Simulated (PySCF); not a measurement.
C2H8BF2N, singlet, at a GFN2-xTB geometry. Base run: PBE0/6-31G (PySCF).

PySCF was given this input:
```python
from pyscf import gto, scf, dft, solvent

mol = gto.M(
    atom='''
B     0.15821246   -0.61014350   -0.82782184
H    -0.35060432   -1.66559223   -1.02874659
F     1.44487790   -0.67256169   -0.36845431
F     0.02989982    0.28299148   -1.86135234
C    -0.07447018    1.43835263    0.73740554
N    -0.68698896    0.14587352    0.42710144
C    -0.78629531   -0.70449773    1.60920414
H    -0.64192902    1.97129702    1.50247088
H     0.94088996    1.26320988    1.08782584
H    -0.02604053    2.03435536   -0.17094511
H    -1.61372686    0.30790033    0.03719496
H    -1.32221239   -0.20036140    2.41608503
H     0.22142675   -0.94910390    1.94084687
H    -1.29834990   -1.62909953    1.35326883
''',
    basis='6-31g',
    verbose=4,
)

mf = dft.RKS(mol)
mf.xc = 'pbe0'
mf.kernel()
```

The base run was repeated with changes; each row names its change, and settings that it needs were set with it.

```json
[
 {"change": "base", "ΔE vs base (kJ/mol)": "0.00", "dipole (D)": "6.08", "HOMO-LUMO gap (eV)": "9.65"},
 {"change": "model = IEF-PCM; solvent = acetonitrile; vdw_scale = 1.1", "ΔE vs base (kJ/mol)": "-62.0", "dipole (D)": "7.24", "HOMO-LUMO gap (eV)": "10.99"},
 {"change": "model = IEF-PCM; solvent = methanol", "ΔE vs base (kJ/mol)": "-49.3", "dipole (D)": "7.09", "HOMO-LUMO gap (eV)": "10.82"},
 {"change": "model = IEF-PCM; solvent = dichloromethane", "ΔE vs base (kJ/mol)": "-43.3", "dipole (D)": "6.96", "HOMO-LUMO gap (eV)": "10.68"},
 {"change": "model = IEF-PCM; solvent = acetonitrile; r_probe = 0.5", "ΔE vs base (kJ/mol)": "-25.82", "dipole (D)": "6.72", "HOMO-LUMO gap (eV)": "10.35"},
 {"change": "model = SS(V)PE; solvent = acetonitrile", "ΔE vs base (kJ/mol)": "-48.3", "dipole (D)": "7.05", "HOMO-LUMO gap (eV)": "10.79"},
 {"change": "model = IEF-PCM; solvent = acetonitrile; vdw_scale = 1.4", "ΔE vs base (kJ/mol)": "-33.3", "dipole (D)": "6.85", "HOMO-LUMO gap (eV)": "10.53"},
 {"change": "model = COSMO; solvent = acetonitrile", "ΔE vs base (kJ/mol)": "-49.3", "dipole (D)": "7.09", "HOMO-LUMO gap (eV)": "10.82"},
 {"change": "model = IEF-PCM; solvent = acetonitrile", "ΔE vs base (kJ/mol)": "-49.5", "dipole (D)": "7.09", "HOMO-LUMO gap (eV)": "10.82"},
 {"change": "model = C-PCM; solvent = acetonitrile", "ΔE vs base (kJ/mol)": "-50.1", "dipole (D)": "7.11", "HOMO-LUMO gap (eV)": "10.84"},
 {"change": "model = IEF-PCM; solvent = acetonitrile; vdw_scale = 1.0", "ΔE vs base (kJ/mol)": "-79.5", "dipole (D)": "7.39", "HOMO-LUMO gap (eV)": "11.16"},
 {"change": "model = ddCOSMO; solvent = acetonitrile", "ΔE vs base (kJ/mol)": "-40.0", "dipole (D)": "6.99", "HOMO-LUMO gap (eV)": "10.67"}
]
```

The base is the gas phase, so ΔE is the electrostatic part of solvation at a fixed geometry, without cavity and dispersion terms.
